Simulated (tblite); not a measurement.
Compound: C7H12.
Numbering: `[CH3:1]/[CH:2]=[C:3]1/[CH2:4][C@@H:5]1[CH2:6][CH3:7]` (hydrogens: H8, H9, H10 on C1; H11 on C2; H12, H13 on C4; H14 on C5; H15, H16 on C6; H17, H18, H19 on C7)

Computed with GFN2-xTB (tblite), gas phase: Langevin dynamics at 300 K from the optimised GFN2-xTB geometry, time step 0.5 fs, friction 0.01 fs⁻¹, 2000 steps. The instantaneous temperature is 2·E(kin)/(3Nk) with all 3N coordinates.

```csv
t (fs),T (K),E(pot) above start (eV),C1–C2 (Å),C2=C3 (Å),C3–C4 (Å),C4–C5 (Å),C5–C6 (Å),C1–H8 (Å),C4–C5–C6–C7 (°)
0,244,0.000,1.497,1.310,1.466,1.520,1.514,1.087,82
25,145,0.447,1.488,1.308,1.463,1.482,1.496,1.122,85
50,228,0.322,1.468,1.323,1.427,1.551,1.508,1.083,90
75,142,0.688,1.508,1.301,1.490,1.550,1.481,1.066,90
100,265,0.696,1.482,1.362,1.458,1.543,1.528,1.080,84
125,339,0.725,1.455,1.273,1.549,1.515,1.545,1.118,78
150,294,0.754,1.451,1.331,1.442,1.493,1.551,1.071,76
175,284,0.681,1.469,1.301,1.415,1.527,1.510,1.066,77
200,265,0.726,1.522,1.303,1.480,1.507,1.499,1.119,66
225,279,0.748,1.478,1.332,1.410,1.544,1.511,1.112,71
250,354,0.639,1.481,1.298,1.496,1.535,1.531,1.044,81
275,319,0.676,1.462,1.333,1.537,1.550,1.487,1.112,85
300,273,0.606,1.480,1.333,1.510,1.572,1.525,1.078,87
325,263,0.545,1.525,1.304,1.486,1.544,1.491,1.079,85
350,246,0.589,1.551,1.300,1.415,1.523,1.483,1.080,91
375,350,0.607,1.544,1.331,1.432,1.480,1.514,1.088,89
400,295,0.731,1.524,1.278,1.468,1.522,1.559,1.095,87
425,250,0.560,1.509,1.309,1.460,1.460,1.532,1.119,90
450,326,0.695,1.492,1.320,1.463,1.529,1.588,1.091,88
475,337,0.629,1.476,1.300,1.512,1.543,1.505,1.071,87
500,255,0.664,1.467,1.351,1.516,1.529,1.433,1.095,84
525,268,0.668,1.481,1.285,1.446,1.583,1.474,1.097,81
550,253,0.662,1.535,1.341,1.444,1.521,1.427,1.123,86
575,324,0.473,1.484,1.315,1.463,1.541,1.486,1.092,91
600,257,0.596,1.483,1.306,1.507,1.562,1.512,1.048,93
625,190,0.571,1.497,1.355,1.488,1.546,1.509,1.044,86
650,246,0.640,1.547,1.311,1.501,1.556,1.504,1.089,81
675,378,0.453,1.465,1.312,1.450,1.534,1.499,1.085,80
700,243,0.669,1.455,1.311,1.465,1.489,1.514,1.120,76
725,162,0.492,1.465,1.307,1.465,1.534,1.481,1.047,82
750,209,0.401,1.523,1.312,1.490,1.535,1.525,1.068,82
775,237,0.532,1.474,1.325,1.501,1.564,1.509,1.158,84
800,285,0.391,1.445,1.294,1.480,1.532,1.506,1.101,91
825,194,0.630,1.512,1.344,1.486,1.557,1.510,1.031,91
850,285,0.484,1.464,1.323,1.472,1.583,1.467,1.111,88
875,270,0.677,1.486,1.294,1.496,1.576,1.488,1.133,78
900,327,0.625,1.503,1.341,1.475,1.477,1.474,1.061,67
925,383,0.699,1.512,1.290,1.475,1.598,1.510,1.036,64
950,296,1.074,1.532,1.353,1.503,1.527,1.511,1.121,58
975,279,0.773,1.440,1.310,1.471,1.530,1.504,1.115,55
1000,224,0.783,1.473,1.318,1.470,1.525,1.538,1.024,57
```

Task: From 500 fs on, how do temperature and potential energy compare with equipartition?

Result: The mean temperature of these 21 frames is 265 K against the target 300 K, and the mean potential energy 0.62 eV against 51 × kT/2 = 0.66 eV for 51 classical harmonic modes. For 19 atoms in a canonical ensemble the temperature itself scatters by T·√(2/(3N)) = 56 K; here its standard deviation is 55 K. The whole run lasts only 10 friction times of 100 fs, so these averages carry a wide statistical error.

Task: What are the kinetic and total energies of the listed frame with the highest potential energy?

Result: The one at 950 fs, 1.074 eV above the start. Its kinetic energy is 3NkT/2 = 0.727 eV at 296 K, so the sum is 1.80 eV; over the listed frames the sum runs from 0.60 to 1.80 eV, since the thermostat adds and removes energy.

Task: How much do the listed bonds fluctuate from 500 fs on?

Result: 
```tsv
bond	at the start (Å)	mean (Å)	standard deviation (Å)
C1–C2	1.497	1.488	0.029
C2=C3	1.310	1.319	0.021
C3–C4	1.466	1.479	0.020
C4–C5	1.520	1.543	0.029
C5–C6	1.514	1.494	0.027
C1–H8	1.087	1.086	0.037
```

The motion is classical and holds no zero-point motion.

What follows is the cost of the whole dynamics run. On an Arm Neoverse V1 with one thread (shared host), this took 11 s wall and 0.18 GiB of memory at its peak.
